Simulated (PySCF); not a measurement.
3,3,3-trifluoro-2-methylprop-1-ene (C4H5F3), SMILES FC(C(C)=C)(F)F. Atoms are numbered in the order given.

```xyz
12

C     -1.4189     1.3995     0.0000
C     -0.1850     0.8940     0.0000
C      1.0774     1.6954     0.0000
C      0.0147    -0.5978     0.0000
F      0.7147    -0.9850    -1.0757
F      0.7147    -0.9850     1.0757
F     -1.1281    -1.2819     0.0000
H     -2.2986     0.7535     0.0000
H     -1.5784     2.4805     0.0000
H      1.6877     1.4581    -0.8854
H      0.8599     2.7712     0.0000
H      1.6877     1.4581     0.8854
```

Geometry: PBE0-D3(BJ)/def2-SVP.

The numbers are results of ωB97X/def2-TZVP in PySCF, not measurements.

ESP charges are fitted to the potential on shells at 1.4 to 2.0 van der Waals radii. Atomic charges (e):

```csv
atom,IAO,ESP fit,meta-Löwdin
C1,-0.29,-0.55,-0.24
C2,-0.03,0.26,-0.02
C3,-0.42,-0.58,-0.34
C4,0.83,0.35,0.79
F5,-0.29,-0.15,-0.28
F6,-0.29,-0.15,-0.28
F7,-0.28,-0.15,-0.27
H8,0.16,0.21,0.13
H9,0.15,0.22,0.13
H10,0.16,0.17,0.13
H11,0.15,0.18,0.12
H12,0.16,0.17,0.13
```

Problem. Give the Mayer and Wiberg (Löwdin basis) orders of the bonds. (An estimate is asked for; the answer gives what the named calculation found.)

Solution. 
```tsv
bond	Mayer	Wiberg
C1–C2	1.88	2.05
C2–C3	0.95	1.24
C2–C4	1.01	1.07
C4–F5	1.13	1.74
C4–F6	1.13	1.74
C4–F7	1.14	1.76
C1–H8	0.96	0.88
C1–H9	0.97	0.88
C3–H10	0.97	0.88
C3–H11	0.99	0.89
C3–H12	0.97	0.88
```
